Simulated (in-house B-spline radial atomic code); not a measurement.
Ionisation energies along the 3-electron series, configuration [He] 2s1, as differences of self-consistent energies. Dirac energy differences include first-order Breit, QED and recoil terms. NIST's values go from ground level to ground level; the uncertainty of those that are theory runs from under 0.1 % in few-electron ions to several per cent in heavy many-electron ones. Computed with a radial B-spline atomic code at the basis-set limit: Dirac-Hartree-Fock, average of the configuration, finite nuclei.

For ions that NIST doesn't list, the configuration is carried over from the isoelectronic series.

| ion | configuration after | ionisation energy (eV) | IE/(q+1)² (eV) | -ε less Coulomb ΔSCF (eV) | Breit and QED recoil part (eV) | tabulated value (eV) | tabulated kind | computed minus tabulated (eV) |
| --- | --- | --- | --- | --- | --- | --- | --- | --- |
| Es96+ | 1s2 | 39450.5 | 4.1928 | 0.049662 | -110.79 | 39451.4 | tabulated theory | -1 |
| Fm97+ | 1s2 | 40481.1 | 4.215 | 0.051556 | -115.46 | 40482.2 | tabulated theory | -1 |
| Md98+ | 1s2 | 41535.8 | 4.2379 | 0.053567 | -120.3 | 41548 | tabulated theory | -12 |
| No99+ | 1s2 | 42614.9 | 4.2615 | 0.0557 | -125.31 | 42632 | tabulated theory | -17 |
| Lr100+ | 1s2 | 43718.1 | 4.2857 | 0.057955 | -130.53 | 43759 | tabulated theory | -41 |
| Rf101+ | 1s2 | 44848.4 | 4.3107 | 0.06036 | -135.95 | - | - | - |
| Db102+ | 1s2 | 46005.7 | 4.3365 | 0.062919 | -141.59 | - | - | - |
| Sg103+ | 1s2 | 47191.0 | 4.3631 | 0.065642 | -147.47 | - | - | - |
| Bh104+ | 1s2 | ? | ? | ? | ? | - | - | - |
| Hs105+ | 1s2 | ? | ? | ? | ? | - | - | - |
| Mt106+ | 1s2 | ? | ? | ? | ? | - | - | - |
| Ds107+ | 1s2 | 52230.5 | 4.4779 | 0.078448 | -173.39 | - | - | - |

Q: Fill in the row of Bh104+.

A: ionisation energy (eV): 48405.4; IE/(q+1)² (eV): 4.3905; -ε less Coulomb ΔSCF (eV): 0.068545; Breit and QED recoil part (eV): -153.62.

Q: Fill in the row of Hs105+.

A: ionisation energy (eV): 49650.5; IE/(q+1)² (eV): 4.4189; -ε less Coulomb ΔSCF (eV): 0.071647; Breit and QED recoil part (eV): -159.91.

Q: Fill in the row of Mt106+.

A: ionisation energy (eV): 50924.0; IE/(q+1)² (eV): 4.4479; -ε less Coulomb ΔSCF (eV): 0.074931; Breit and QED recoil part (eV): -166.44.

Run times: 24 timed runs behind this took 0.11 to 0.3 s of wall time each (median 0.14 s), on one thread (processor not recorded).
